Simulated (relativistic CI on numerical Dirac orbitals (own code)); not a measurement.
**Calculated levels, Lr45+**

Method of calculation: Dirac-Coulomb-Breit CI, KLI orbitals optimised for each configuration, model QED, unscaled Slater integrals (own radial code, finite nucleus).

Configurations in the expansion (outside the closed core [Ar] 3d10): 4s2 4p6 4d10 4f12, 4s2 4p6 4d9 4f13, 4s2 4p6 4d10 4f11 5s, 4s2 4p6 4d8 4f14, 4s2 4p6 4d10 4f10 5s2, 4s2 4p6 4d10 4f11 5p, 4s2 4p5 4d10 4f13, 4s2 4p6 4d10 4f10 5s 5p, 4s2 4p6 4d10 4f11 5d, 4s2 4p6 4d9 4f12 5s, 4s2 4p6 4d10 4f10 5p2, 4s2 4p6 4d10 4f10 5s 5d, 4s2 4p6 4d9 4f11 5s2, 4s2 4p4 4d10 4f14, 4s 4p6 4d10 4f13, 4s2 4p6 4d8 4f13 5s, 4s2 4p6 4d10 4f11 5f, 4s2 4p6 4d9 4f12 5p, 4s2 4p5 4d9 4f14, 4s2 4p6 4d10 4f11 6s, 4s2 4p6 4d10 4f11 5g, 4s2 4p6 4d10 4f11 6p, 4s2 4p6 4d8 4f13 5d, 4s2 4p5 4d10 4f12 5s, 4s2 4p6 4d10 4f11 6d, 4p6 4d10 4f14, 4s 4p6 4d9 4f14, 4s2 4p6 4d10 4f11 7s, 4s2 4p4 4d10 4f13 5s, 4s 4p6 4d10 4f12 5s, 4s 4p5 4d10 4f14, 4s 4p5 4d10 4f13 5s, 4p6 4d10 4f13 5s, 4s 4p6 4d10 4f12 6s, 4p6 4d10 4f13 5p. Levels of other configurations are missing.

The lowest level is 4s2 4p6 4d10 4f12 3H_6, with 94 % of that term; Hund's rules for 4s2 4p6 4d10 4f12 give 3H with J = 6, in agreement.

```csv
No.,Configuration,Term,J,E (eV),%,Next component (%),jj configuration (%)
1,4s2 4p6 4d10 4f12,3H,6,0.000,94,6 1I,4f7/2^6 (98)
2,4s2 4p6 4d10 4f12,3F,4,1.817,60,36 1G,4f7/2^6 (100)
3,4s2 4p6 4d10 4f12,1D,2,8.864,53,27 3P,4f7/2^6 (98)
4,4s2 4p6 4d10 4f12,3P,0,20.261,60,40 1S,4f7/2^6 (97)
5,4s2 4p6 4d10 4f12,3H,5,22.645,100,,4f5/2^5 4f7/2^7 (100)
6,4s2 4p6 4d10 4f12,1G,4,24.958,37,36 3F,4f5/2^5 4f7/2^7 (100)
7,4s2 4p6 4d10 4f12,3F,3,25.597,100,,4f5/2^5 4f7/2^7 (100)
8,4s2 4p6 4d10 4f12,3P,2,31.885,57,40 3F,4f5/2^5 4f7/2^7 (96)
9,4s2 4p6 4d10 4f12,1I,6,33.580,94,6 3H,4f5/2^5 4f7/2^7 (98)
10,4s2 4p6 4d10 4f12,3P,1,36.183,100,,4f5/2^5 4f7/2^7 (100)
11,4s2 4p6 4d10 4f12,3H,4,47.293,70,27 1G,4f5/2^4 4f7/2^8 (100)
12,4s2 4p6 4d10 4f12,1D,2,53.465,45,40 3F,4f5/2^4 4f7/2^8 (97)
13,4s2 4p6 4d10 4f12,1S,0,68.342,60,40 3P,4f5/2^4 4f7/2^8 (97)
14,4f11(4I°) 5s,5I°,8,336.721,79,20 3K°,4f7/2^5 5s (96)
15,4f11(4I°) 5s,3I°,7,339.259,56,20 5I°,4f7/2^5 5s (96)
16,4f11(2G°) 5s,3G°,5,342.417,46,37 5F°,4f7/2^5 5s (99)
17,4f11(4F°) 5s,3F°,4,343.828,24,24 1G°,4f7/2^5 5s (99)
18,4f11(2H°) 5s,3H°,6,344.466,50,39 5G°,4f7/2^5 5s (97)
19,4f11(2H°) 5s,1H°,5,346.071,27,26 3G°,4f7/2^5 5s (96)
20,4f11(2P°) 5s,3P°,2,346.074,40,23 3D°,4f7/2^5 5s (98)
21,4f11(2D°) 5s,3D°,1,346.772,40,24 1P°,4f7/2^5 5s (99)
22,4f11(2D°) 5s,3D°,3,352.441,61,14 5D°,4f7/2^5 5s (95)
23,4f11(2D°) 5s,3D°,2,353.342,34,32 1D°,4f7/2^5 5s (94)
24,4f11(2F°) 5s,3F°,4,355.810,48,20 5D°,4f7/2^5 5s (93)
25,4f11(2F°) 5s,3F°,3,356.982,27,26 1F°,4f7/2^5 5s (93)
26,4f11(4I°) 5s,5I°,7,359.596,71,22 3I°,4f5/2^5 4f7/2^6 5s (98)
27,4f11(4I°) 5s,5I°,6,360.567,51,39 3I°,4f5/2^5 4f7/2^6 5s (98)
28,4f11(4F°) 5s,5F°,5,364.682,38,26 3H°,4f5/2^5 4f7/2^6 5s (98)
29,4f11(2H°) 5s,3H°,4,364.822,32,27 5F°,4f5/2^5 4f7/2^6 5s (98)
30,4f11(4G°) 5s,5G°,6,365.837,39,33 3H°,4f5/2^5 4f7/2^6 5s (97)
31,4f11(4F°) 5s,5F°,4,366.840,31,28 3F°,4f5/2^5 4f7/2^6 5s (98)
32,4f11(4S°) 5s,5S°,2,367.007,49,22 3D°,4f5/2^5 4f7/2^6 5s (98)
33,4f11(2G°) 5s,3G°,3,367.064,34,32 5F°,4f5/2^5 4f7/2^6 5s (99)
34,4f11(4G°) 5s,5G°,5,367.086,28,23 1H°,4f5/2^5 4f7/2^6 5s (96)
35,4f11(2K°) 5s,3K°,8,367.344,59,20 5I°,4f5/2^5 4f7/2^6 5s (94)
36,4f11(4S°) 5s,3S°,1,368.359,44,26 5F°,4f5/2^5 4f7/2^6 5s (99)
37,4f11(2K°) 5s,3K°,7,368.366,33,22 1K°,4f5/2^5 4f7/2^6 5s (96)
38,4f11(4G°) 5s,5G°,5,369.560,42,31 3G°,4f5/2^5 4f7/2^6 5s (96)
39,4f11(2D°) 5s,3D°,3,370.710,50,23 3F°,4f5/2^5 4f7/2^6 5s (97)
40,4f11(4G°) 5s,3G°,4,370.777,34,32 5G°,4f5/2^5 4f7/2^6 5s (97)
41,4f11(2D°) 5s,1D°,2,371.594,37,21 3D°,4f5/2^5 4f7/2^6 5s (96)
42,4f11(2P°) 5s,3P°,0,371.670,77,23 5D°,4f5/2^5 4f7/2^6 5s (99)
43,4f11(2P°) 5s,3P°,1,372.516,48,26 1P°,4f5/2^5 4f7/2^6 5s (99)
44,4f11(2I°) 5s,3I°,7,373.144,68,18 1K°,4f5/2^5 4f7/2^6 5s (99)
45,4f11(2I°) 5s,3I°,6,373.172,54,25 3K°,4f5/2^5 4f7/2^6 5s (98)
```

Energies count from the lowest computed level; ° marks odd parity. Percentages are summed over parent terms; the parents shown are those of the largest component, closed shells are left out there. Filled j subshells are mostly left out of the jj labels.

The mean weight of the leading LS term, summed over parents, in these 45 levels is 53 %, and that of the leading jj configuration (from the same eigenvectors) 97 %, so jj coupling describes them better and the LS labels are nominal.

At this charge energies of transitions that change n are usually good to better than 1 %, and those within a shell (Δn = 0) to a few per cent.

LS names give the leading component of a level, which can be under half, so a name can repeat, a term be missing and a line seem to break the LS rules.

Timing: the calculation behind this took 10 s on one thread (processor not recorded).
